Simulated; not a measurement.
A set of 12 reactions (ligand exchange), with CCSD(T)/CBS values in kJ/mol:

| reaction | ΔE |
| --- | --- |
| `[CH3][AlH][CH2]S` + `O[SiH3]` → `[CH3][AlH][O][SiH3]` + CH₃SH | -148.5 |
| `P[SiH2][SeH]` + NH₃ → `N[SiH2][SeH]` + PH₃ | -30.3 |
| `[SiH3][SiH2]S` + CH₃NH₂ → `CN[SiH2][SiH3]` + H₂S | 15.8 |
| `B[SiH](C)N=C` + `C=N` → `BN=C` + `C=N[SiH2]C` | -144.0 |
| `[BH2][GeH2][O][SiH2]F` + `BC(O)O` → `BOC(B)O` + `F[SiH2][O][GeH3]` | -133.6 |
| `C[BH][AlH2]` + `N=C(N)O` → `N/C(O)=[N]\[AlH2]` + `BC` | -144.8 |
| `[GaH2][B]1B[SiH2]1` + `CCN` → `CC[NH][GaH2]` + `B1B[SiH2]1` | -19.6 |
| `[BH2][GeH2][O]C` + `C[SiH2][SiH2]S` → `BS[SiH2][SiH2]C` + `C[O][GeH3]` | -103.5 |
| `[GeH3][Se][GeH3]` + `C=CN[SiH2]Cl` → `C=C[N]([GeH3])[SiH2]Cl` + `[GeH3][SeH]` | 50.6 |
| `FC(F)[SiH2][SiH3]` + `[CH3][AlH][OH]` → `[CH3][AlH][O][SiH2][SiH3]` + `FCF` | -133.7 |
| `[SiH3][NH][AlH][Cl]` + `[OH][In]([SH])[O][SiH3]` → `[SiH3][O][In]([SH])[O][SiH3]` + `[NH2][AlH][Cl]` | -50.5 |
| `F[SiH]1CB1[SiH3]` + `CO[Si](O)(O)O` → `CO[Si](O)(O)O[SiH3]` + `F[SiH]1BC1` | -92.7 |

Calculated with an electronic-structure code (gas phase, PBE0-D4/def2-TZVP geometries, no zero-point term in ΔE). CBS: MP2 limit from def2 TZ/QZ plus the TZ coupled-cluster correction, frozen cores. This one scheme is used for every species. DFT in def2-TZVPP. B3LYP here is the variant with VWN-RPA as its local correlation; programs differ in this. def2 core potentials past Kr. For Ga, Ge, In, Se outer-core shells are correlated without core-valence functions, which leaves a few kJ/mol of doubt a bond. Scalar relativity is left out up to krypton. Each species was taken in one conformer, which may not be the lowest. Close contacts that the SMILES don't draw, and that count in the energies: S···Al 2.50 Å in `[CH3][AlH][CH2]S`; O···B 1.66 Å in `BC(O)O`; B···O 1.72 Å in `BOC(B)O`.

Task: Give the mean, mean absolute and largest difference (level minus CCSD(T)/CBS, kJ/mol) for: B3LYP-D4, ωB97X-V, ωB97M-V, r2SCAN, B3LYP, HF/def2-TZVPP, SCS-MP2/def2-TZVPP, CCSD/def2-TZVPP, HF/def2-QZVPP, MP2/def2-QZVPP, SCS-MP2/def2-QZVPP, HF/CBS(def2), MP2/CBS(def2), CCSD/CBS(def2). (Estimate.)

Result: The calculation gave: 
```json
{"level": "B3LYP-D4", "mean": "-3.9", "mean absolute": "4.7", "largest": "-15.6"}
{"level": "ωB97X-V", "mean": "-0.2", "mean absolute": "1.4", "largest": "3.6"}
{"level": "ωB97M-V", "mean": "-1.5", "mean absolute": "3.6", "largest": "-8.8"}
{"level": "r2SCAN", "mean": "0.6", "mean absolute": "5.2", "largest": "-18.3"}
{"level": "B3LYP", "mean": "-2.8", "mean absolute": "5.9", "largest": "-18.8"}
{"level": "HF/def2-TZVPP", "mean": "-10.2", "mean absolute": "15.7", "largest": "-34.3"}
{"level": "SCS-MP2/def2-TZVPP", "mean": "-5.2", "mean absolute": "5.2", "largest": "-10.4"}
{"level": "CCSD/def2-TZVPP", "mean": "-1.9", "mean absolute": "3.3", "largest": "-7.0"}
{"level": "HF/def2-QZVPP", "mean": "-11.5", "mean absolute": "16.5", "largest": "-36.8"}
{"level": "MP2/def2-QZVPP", "mean": "-3.7", "mean absolute": "3.8", "largest": "-13.4"}
{"level": "SCS-MP2/def2-QZVPP", "mean": "-5.1", "mean absolute": "5.1", "largest": "-10.6"}
{"level": "HF/CBS(def2)", "mean": "-11.7", "mean absolute": "16.6", "largest": "-37.1"}
{"level": "MP2/CBS(def2)", "mean": "-2.8", "mean absolute": "3.5", "largest": "-13.5"}
{"level": "CCSD/CBS(def2)", "mean": "-1.0", "mean absolute": "2.5", "largest": "-6.3"}
```

The largest T1 diagnostic in the set is 0.016, for `BN=C` (customary mark 0.02).

CCSD(T)/CBS is a level of theory with its own doubt, and the functionals carry their triple-zeta basis error, so these figures describe this set and don't rank the functionals.

Wall-clock times of runs on species here (3 to 15 atoms): PBE0-D4/def2-TZVPP single point (48 runs), 0.25 to 9.5 s each on 2 to 4 threads, plus one NVIDIA H100 GPU for 3 of the runs; B97M-V/def2-TZVPP single point (37 runs), 0.55 to 19 s each on 2 to 4 threads; wB97M-V/def2-TZVPP single point (48 runs), 0.7 to 24 s each on 2 to 4 threads, plus one NVIDIA H100 GPU for 3 of the runs; CCSD(T)/def2-QZVPP single point (7 runs), 6.5 to 21 s each on 2 to 4 threads, plus one NVIDIA H100 GPU for one of the runs; PBE0-D4/def2-TZVP relaxation (48 runs), 0.6 s to 2.6 min each on 2 to 4 threads, plus one NVIDIA H100 GPU for 3 of the runs; PBE0-D4/def2-TZVP vibrational analysis (37 runs), 2.9 s to 5.7 min each on 2 to 4 threads. They ran on various AMD EPYC, Arm Neoverse and Intel Xeon processors (where recorded). Some hosts and some GPUs were shared, so the times are rough. The program was a development build.
